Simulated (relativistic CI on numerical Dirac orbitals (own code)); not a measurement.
Method of calculation: Dirac-Coulomb-Breit CI, orbitals from a KLI potential per configuration, a model potential for QED, unscaled Slater integrals (own radial code, finite nucleus).

The strongest absorption lines from the ground level of an ion, among the configurations computed and to levels below about 73.6 eV (vacuum wavelength in nm, gf): 17.718 (2.9), 17.792 (0.51), 20.166 (0.15), 20.584 (0.26), 21.630 (0.18), 29.199 (0.53), 30.643 (1.4), 31.908 (0.42).

(1) Which ion is it?
A. Fl13+
B. Fl11+
C. Fl9+
D. Cn9+

Results:

(1) B. Fl11+ has 103 electrons and the ground level 6p⁶6d³ ⁴F3/2; the strongest line goes to 6p⁵6d⁴ ²P°1/2. The pattern of lines fixes the number of electrons, and along that sequence the line energies rise steadily with the charge (about as its square where n changes within one kind of shell, about linearly where n is kept but much faster in heavy ions where fine structure, which grows about as Z⁴, sets the gap, and irregularly where shells cross), which fixes Z. Configurations outside the model, such as inner-shell arrays, can give stronger lines. At this charge energies of transitions that change n are usually good to better than 1 %, and those within a shell (Δn = 0) to a few per cent. Terms inside the open d or f shell come out 10 to 20 % too wide with unscaled integrals. Levels and lines within the n = 5 or 6 shells can be off by up to 10 % or somewhat more, and those that change n by about 2 %, since core polarisation is missing.

LS names give the leading component of a level, which can be under half, so a name can repeat, a term be missing and a line seem to break the LS rules.

Time and hardware: the calculation behind this needed 8 s on one thread of Intel Xeon Platinum 8375C (Ice Lake). The host was shared, so the time is rough.
